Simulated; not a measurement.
Ionisation of the plutonium ion Pu+, [Rn] 5f6 7s1, to [Rn] 5f6 as the strength of local exchange is varied. Calculated with a radial shooting solver on a logarithmic mesh with Libxc functionals: scalar-relativistic Kohn-Sham, Slater X-alpha exchange (alpha = 2/3 is LDA exchange), no correlation, spin-polarised, spherical densities, point nucleus; open shells are filled with parallel spins first (spin-orbit coupling, left out, can overturn this in heavy ions).

| alpha | E(Pu+) (hartree) | exchange (hartree) | IE (eV) | -e of the level emptied (eV) | <r> of it (bohr) |
|---|---|---|---|---|---|
| 0.667 | -29546.6638 | -466.6599 | 11.667 | 9.016 (7s) | 3.743 |
| 0.669 | -29548.0749 | -468.0826 | 11.679 | 9.028 (7s) | 3.741 |
| 0.848 | -29674.6559 | -595.9795 | 12.752 | 10.157 (7s) | 3.596 |
| 0.866 | -29687.4160 | -608.9018 | 12.863 | 10.276 (7s) | 3.582 |
| 0.976 | -29765.5181 | -688.1128 | 13.556 | 11.017 (7s) | 3.498 |
| 0.995 | -29779.0300 | -701.8367 | 13.678 | 11.148 (7s) | 3.484 |

NIST Atomic Spectra Database: 11.5 +/- 0.4 eV (semi-empirical). The central value is not met in this range of alpha. Open shells are spherical and high-spin; term and fine-structure splittings are not resolved. Spin-orbit splitting is averaged out at the scalar-relativistic level.

Time and hardware: 12 timed runs behind this took 0.43 to 0.49 s of wall time each (median 0.46 s), on one thread (processor not recorded).
